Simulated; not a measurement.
Task: Method: scalar-relativistic Kohn-Sham, r2SCAN, spin-polarised, spherical densities, finite nucleus; open shells are filled with parallel spins first (spin-orbit coupling, left out, can overturn this in heavy ions); meta-GGA in the generalised Kohn-Sham scheme; Fermi nuclear charge, rms radius of each element as measured or else 0.836 A^(1/3) + 0.57 fm; computed with a radial shooting solver on a logarithmic mesh with Libxc functionals. Each species is in its NIST ground configuration. Rank Fe, Os, Hs, Ru by mean radius of the outermost orbital (bohr), largest first.

Result: Ru 3.25, Fe 3.16, Os 3.16, Hs 2.92.

Run times: 8 timed runs behind this took 0.15 to 0.36 s of wall time each (median 0.23 s), on one thread (processor not recorded).
